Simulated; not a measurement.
Results of a calculation; reference values are marked as such.
Mt XIX, configuration [Rn] 5f2 6d1 7s2 (not the ground configuration).

Level of theory: scalar-relativistic Kohn-Sham, PBE, spin-polarised, spherical densities, finite nucleus; open shells are filled with parallel spins first (spin-orbit coupling, left out, can overturn this in heavy ions); Fermi nuclear charge, rms radius 6.02 fm (estimated from 0.836 A^(1/3) + 0.57 fm) (a radial shooting solver on a logarithmic mesh with Libxc functionals).

Energy parts (eV):
| part | energy |
|---|---|
| total | -1182439.79 |
| kinetic | 1530839.10 |
| electron-nucleus | -3078850.70 |
| Hartree | 382610.44 |
| exchange-correlation | -17038.63 |

Orbitals (lengths in bohr, moments of r in powers of bohr; r(max) is where P^2 peaks):
orbital  occ.  eigenvalue (eV)    r(max)      <r^2>
1s up       1        -178935.6  0.005670  0.0001549
1s down     1        -178935.6  0.005670  0.0001549
2s up       1        -36316.63   0.03619   0.002259
2s down     1        -36316.49   0.03619   0.002259
2p up       3        -27927.94   0.03306   0.002286
2p down     3        -27927.80   0.03306   0.002286
3s up       1        -10008.52    0.1043    0.01464
3s down     1        -10007.79    0.1043    0.01464
3p up       3        -7760.255    0.1119    0.01720
3p down     3        -7759.452    0.1119    0.01720
3d up       5        -6313.285   0.09256    0.01463
3d down     5        -6312.591   0.09256    0.01463
4s up       1        -3143.911    0.2308    0.06533
4s down     1        -3143.397    0.2309    0.06533
4p up       3        -2413.180    0.2560    0.08131
4p down     3        -2412.749    0.2560    0.08129
4d up       5        -1861.366    0.2584    0.08744
4d down     5        -1860.858    0.2585    0.08741
4f up       7        -1340.143    0.2179    0.07918
4f down     7        -1339.393    0.2179    0.07914
5s up       1        -1119.451    0.4593     0.2479
5s down     1        -1117.292    0.4590     0.2476
5p up       3        -869.9700    0.5193     0.3200
5p down     3        -867.4433    0.5190     0.3197
5d up       5        -662.0559    0.5649     0.3915
5d down     5        -659.4195    0.5646     0.3913
5f up       2        -464.7116    0.6061     0.4869
5f down     0        -462.0699    0.6059     0.4871
6s up       1        -486.3822    0.8594     0.8387
6s down     1        -484.1406    0.8594     0.8396
6p up       3        -396.6322    0.9835      1.097
6p down     3        -394.5448    0.9837      1.100
6d up       1        -316.5812     1.114      1.419
6d down     0        -314.6986     1.116      1.426
6f up       0        -240.5737     1.298      1.941
6f down     0        -239.0437     1.302      1.957
7s up       1        -266.3958     1.495      2.379
7s down     1        -265.1917     1.499      2.393
7p up       0        -227.6231     1.699      3.032
7p down     0        -226.7300     1.703      3.050

The highest occupied level is 7s down at -265.19 eV. The configuration is held as typed, so some empty levels lie below it. Spin moment in Bohr magnetons: 3. Summed over all electrons, <r^2> = 24.66 bohr^2, which gives a Langevin (diamagnetic) susceptibility term of -19.5 x 10^-6 cm^3/mol. The spin density at the nucleus is -33.9 e/bohr^3 (1s -0.6, 2s -15.3, 3s -43.6, 4s 46.1, 5s -109.5, 6s 27.9, 7s 61.1). The density falls to 0.001 e/bohr^3 at r = 2.56 bohr. The electron density at the nucleus is 3.077e+07 e/bohr^3 (large components only).

Cost: the calculation behind this took 0.5 s of wall time on one thread (processor not recorded).
